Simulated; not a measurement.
Question: Charge is removed step by step from the 5d5/2 level of the francium ion Fr2+, starting from [Xe] 4f14 5d(3/2: 4, 5/2: 6) 6s2 6p5. All-electron calculation, Dirac Kohn-Sham, PBEsol, spin-unpolarised, spherical densities, finite nucleus; open shells fill j = l - 1/2 first; Fermi nuclear charge, rms radius 5.6951 fm. Program: a radial shooting solver on a logarithmic mesh with Libxc functionals. At the starting occupation the eigenvalue is -71.060 eV. Estimate the energy to remove one whole electron from this level, the eigenvalue at the end, and how far E(n) bends from a straight line.

Answer: Delta-SCF 79.413 eV; final eigenvalue -87.937 eV; the deviation from the straight line is -2.110 eV at 0.5 electron removed, the largest on the grid computed. Slater's transition state (half an electron removed) gives 79.370 eV. Integrating minus the eigenvalue over the occupation (Janak's theorem) gives 79.413 eV. The mean slope of the eigenvalue, de/dn, is 16.9 eV per electron.

Time and hardware: 11 timed runs behind this took 0.22 to 0.23 s of wall time each (median 0.22 s), on one thread (processor not recorded).
